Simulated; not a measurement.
A set of 12 reactions (group exchange), with CCSD(T)/CBS values in kJ/mol:

```
                                                                                   reaction      ΔE
                              `C[CH2][AlH][SiH3]` + `CC[Te]C` → `C[Te][AlH][SiH3]` + `CCCC`  -137.4
                      `B[SiH](C)[SiH3]` + `CC1(Cl)C=C1` → `[SiH3]C1(Cl)C=C1` + `B[SiH](C)C`   -13.5
                          `O[SiH2][Si](O)(Cl)Cl` + SiH₄ → `O[Si]([SiH3])(Cl)Cl` + `O[SiH3]`    -5.2
                     `C[O][GaH][SeH]` + `N=C=C[SiH3]` → `N=C=C([SiH3])[SeH]` + `C[O][GaH2]`   151.8
`O[Si](F)([AlH2])CCl` + `[AlH2][CH2][SiH3]` → `[SiH3][CH2][AlH][CH2]Cl` + `O[SiH](F)[AlH2]`    10.5
                        `CC1=CCS(=O)(=O)C1` + `CO/C=C/F` → `CO/C(C)=C\F` + `O=S1(=O)CC=CC1`     0.1
            `CN([SiH2]O)[SiH2]Cl` + `C[C@@H]1O[C@H]1F` → `CN([SiH2]Cl)[SiH](O)F` + `CC1CO1`  -218.6
                                      `N=C(S)N[SiH2]F` + `C#CO` → `N=C(S)N[SiH2]O` + `C#CF`    96.6
                      `[F][GeH2][CH2][SiH3]` + `N=CCCl` → `N=CC[SiH3]` + `[F][GeH2][CH2]Cl`    25.7
                            `CB(Cl)CF` + `OC(O)(O)O[SiH3]` → `FCB(Cl)O[SiH3]` + `CC(O)(O)O`  -120.5
                 `OC(O)(O)[SiH2]F` + `C1[SiH2][SiH2]1` → `F[SiH2][SiH]1C[SiH2]1` + `OC(O)O`   -34.5
                                 `O[SiH]1C=C1` + `CC(F)C=N` → `C1=C[SiH2]1` + `CC(F)C(=N)O`   121.9
```

Computed with an electronic-structure code on PBE0-D4/def2-TZVP structures; ΔE is electronic, products minus reactants. CCSD(T)/CBS adds triple-zeta CCSD(T) − MP2 to the extrapolated MP2 energy (def2 sets, frozen cores). This one scheme is used for every species. Double bonds are as drawn, so ΔE can hold a change between cis and trans. Functionals use def2-TZVPP. B3LYP here is the variant with VWN-RPA as its local correlation; programs differ in this. Elements past krypton have def2 core potentials. For Ga, Ge, Se, Te outer-core shells are correlated without core-valence functions, which leaves a few kJ/mol of doubt a bond. Scalar relativity is left out up to krypton. One conformer a species, not always the lowest. Close contacts that the SMILES don't draw, and that count in the energies: Cl···Al 2.57 Å in `O[Si](F)([AlH2])CCl`; Cl···Al 2.48 Å in `[SiH3][CH2][AlH][CH2]Cl`.

Question: Give the mean, mean absolute and largest difference (level minus CCSD(T)/CBS, kJ/mol) for: PBE0-D4, ωB97M-V, PBE, r2SCAN, B3LYP, HF/def2-TZVPP, MP2/def2-TZVPP, SCS-MP2/def2-TZVPP, CCSD/def2-TZVPP, MP2/def2-QZVPP, SCS-MP2/def2-QZVPP, HF/CBS(def2), MP2/CBS(def2), CCSD/CBS(def2). (Best estimate.)

Answer: Computed: 
| level | mean | mean absolute | largest |
| --- | --- | --- | --- |
| PBE0-D4 | 1.0 | 7.1 | -16.6 |
| ωB97M-V | 1.4 | 4.4 | 9.4 |
| PBE | 1.2 | 8.0 | 23.9 |
| r2SCAN | 1.0 | 4.5 | -13.2 |
| B3LYP | 0.3 | 3.6 | 12.2 |
| HF/def2-TZVPP | -0.7 | 5.1 | -12.6 |
| MP2/def2-TZVPP | -0.8 | 1.7 | -6.4 |
| SCS-MP2/def2-TZVPP | -0.9 | 2.0 | -7.8 |
| CCSD/def2-TZVPP | 0.0 | 1.4 | 3.6 |
| MP2/def2-QZVPP | -1.0 | 2.4 | -6.9 |
| SCS-MP2/def2-QZVPP | -1.1 | 2.8 | -6.3 |
| HF/CBS(def2) | -1.1 | 4.8 | -10.8 |
| MP2/CBS(def2) | -0.8 | 2.7 | -8.4 |
| CCSD/CBS(def2) | 0.0 | 1.1 | 3.0 |

The largest T1 diagnostic in the set is 0.015, for `O=S1(=O)CC=CC1` (customary mark 0.02).

CCSD(T)/CBS is a level of theory with its own doubt, and the functionals carry their triple-zeta basis error, so these figures describe this set and don't rank the functionals.

Wall times of runs on species here (4 to 16 atoms): PBE0-D4/def2-TZVPP single point (48 runs), 0.45 to 11 s each on 2 to 4 threads, plus one NVIDIA H100 GPU for 6 of the runs; B97M-V/def2-TZVPP single point (26 runs), 1.4 to 18 s each on 2 to 4 threads, plus one NVIDIA H100 GPU for one of the runs; CCSD(T)/def2-QZVPP single point (3 runs), 12 to 33 s each on 2 to 4 threads, plus one NVIDIA H100 GPU for one of the runs; MP2/def2-QZVPP single point (45 runs), 3 to 40 s each on 2 to 4 threads, plus one NVIDIA H100 GPU for 7 of the runs; CCSD(T)/def2-TZVPP single point (48 runs), 1 s to 7 min each on 2 to 4 threads, plus one NVIDIA H100 GPU for 7 of the runs; PBE0-D4/def2-TZVP vibrational analysis (26 runs), 9 s to 4.8 min each on 2 to 4 threads, plus one NVIDIA H100 GPU for one of the runs. They ran on various AMD EPYC, Arm Neoverse and Intel Xeon processors (where recorded). Some hosts and some GPUs were shared, so the times are rough. The program was a development build.
